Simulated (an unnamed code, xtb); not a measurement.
GFN2-xTB against PBE0-D3(BJ) for C2H9ClSi2 (SMILES C[C@@H]([SiH3])[SiH2]Cl), multiplicity 1. Each level is taken at its own relaxed geometries (xtb for GFN2-xTB; the unnamed code for the rest; where no basis is named, def2-TZVP; DFT functionals carry a dispersion term only where D3 is named).

The structure compared is the lowest at PBE0-D3(BJ) among those that both levels reach and that pass the checks made (modes over 15 cm⁻¹, clear bonding, no singlet with degenerate open orbitals and, where defined, T1 under 0.022 for singlets or 0.03 for open shells and <S²> within 0.1 of the pure value). Its geometry at PBE0-D3(BJ):

```xyz
14

C     -0.9652     1.0977    -0.5621
C     -0.3913    -0.2364    -0.0660
Si     0.9562    -0.8656    -1.2185
Si     0.2278    -0.1336     1.6864
Cl    -1.2938     0.4827     2.9377
H     -0.2009     1.8799    -0.5672
H     -1.3514     1.0118    -1.5812
H     -1.7826     1.4426     0.0754
H     -1.1742    -1.0069    -0.0664
H      1.4761    -2.1831    -0.7645
H      0.4066    -1.0081    -2.5936
H      2.0831     0.1052    -1.2587
H      1.3165     0.8676     1.8033
H      0.6932    -1.4536     2.1754
```
Charge 0, spin multiplicity 1.

At GFN2-xTB another end (same bonds; that end against this one: another conformation, C–C–Si–Cl torsions 173° against 56°; C1) lies 0.6 kcal/mol lower (xTB's electronic state there is unchecked); it is left out because the other level gives no like end that passes the checks.

```tsv
quantity	GFN2-xTB	PBE0-D3(BJ)	GFN2-xTB − PBE0-D3(BJ)
C[C@@H]([SiH3])[SiH2]Cl (C1) above C[C@@H]([SiH3])[SiH2]Cl (C1) [another conformation, Cl–Si–C–Si torsions 61° against 178°] (kcal/mol)	-0.4	0.2	-0.6
mean Cl–Si bond (Å)	2.021	2.064	-0.043
mean C–C bond (Å)	1.532	1.535	-0.003
mean C–H bond (Å)	1.091	1.094	-0.004
mean C–Si bond (Å)	1.905	1.871	+0.034
mean Si–H bond (Å)	1.463	1.486	-0.023
highest mode (cm⁻¹)	3023	3118	-94
harmonic zero-point energy (kcal/mol)	60.58	62.24	-1.67
```

Rows whose sign GFN2-xTB reverses: C[C@@H]([SiH3])[SiH2]Cl (C1) above C[C@@H]([SiH3])[SiH2]Cl (C1) [another conformation, Cl–Si–C–Si torsions 61° against 178°].

Energy differences are electronic, without zero-point terms. The ab initio and DFT runs are restricted. Only some starts were tried; other isomers or loose complexes may lie lower. Modes are matched by rank, not by symmetry. 

PBE0-D3(BJ) is itself an approximate functional, so these are differences between two approximations. Differences are taken before rounding.
Bonds are judged by distance (1.2 times the sum of covalent radii, 1.32 for bridging hydrogen, 1.5 where pieces are held stiffly; atoms across a flat four-ring of two O, N, S or halogen bridges, and doubly bridged s-block atoms, are not joined).
